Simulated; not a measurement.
C₂H₄BrCu⁻, that is Cu(C2H4)Br with one electron more. Total charge -1; doublet. Geometry PBE0-D4/def2-SVP, that of the neutral singlet; atoms count from 1.

```xyz
8

Cu   -0.7683    0.0183    0.9517
C     0.3938    0.6695   -0.6137
C     0.5040   -0.6904   -0.4986
H    -0.3124    1.1261   -1.3155
H     1.1286    1.3410   -0.1564
H     1.3304   -1.1498    0.0545
H    -0.1106   -1.3647   -1.1047
Br   -2.1655    0.0500    2.6826
```

The highest occupied level of the charge -1 doublet lies above zero (up to 1.51 eV). By energy differences its removal costs 0.31 eV (vertical, to the charge 0 singlet, at PBE0-D4/def2-TZVPD); a positive level beside a positive removal energy at the same level points to self-interaction error.

**Question.** Estimate the Mulliken populations from the PBE0/def2-TZVPD orbitals of the program.

**Answer.** 
```json
{"atom": "Cu1", "charge (e)": "-0.42", "spin (α − β)": "0.28", "d electrons": "9.79"}
{"atom": "C2", "charge (e)": "-0.38", "spin (α − β)": "0.42", "d electrons": "–"}
{"atom": "C3", "charge (e)": "-0.38", "spin (α − β)": "0.42", "d electrons": "–"}
{"atom": "H4", "charge (e)": "0.13", "spin (α − β)": "-0.02", "d electrons": "–"}
{"atom": "H5", "charge (e)": "0.13", "spin (α − β)": "-0.02", "d electrons": "–"}
{"atom": "H6", "charge (e)": "0.13", "spin (α − β)": "-0.02", "d electrons": "–"}
{"atom": "H7", "charge (e)": "0.13", "spin (α − β)": "-0.02", "d electrons": "–"}
{"atom": "Br8", "charge (e)": "-0.35", "spin (α − β)": "-0.02", "d electrons": "–"}
```
Mulliken values and Mayer orders depend strongly on the basis. With diffuse functions, as here, like atoms can get unlike values, and bond orders can come out too low or too high.

**Question.** Where does the spin sit?

**Answer.** Summed by element: Cu 0.28, C 0.83, H -0.09, Br -0.02, of 1 unpaired in all. Largest on single atoms: C3 0.42, C2 0.42, Cu1 0.28.

**Question.** And the Mayer bond orders between bonded heavy atoms (over 0.3)?

**Answer.** Cu1–C2 0.45 (2.06 Å); Cu1–C3 0.45 (2.06 Å); Cu1–Br8 0.80 (2.22 Å); C2–C3 0.97 (1.37 Å).
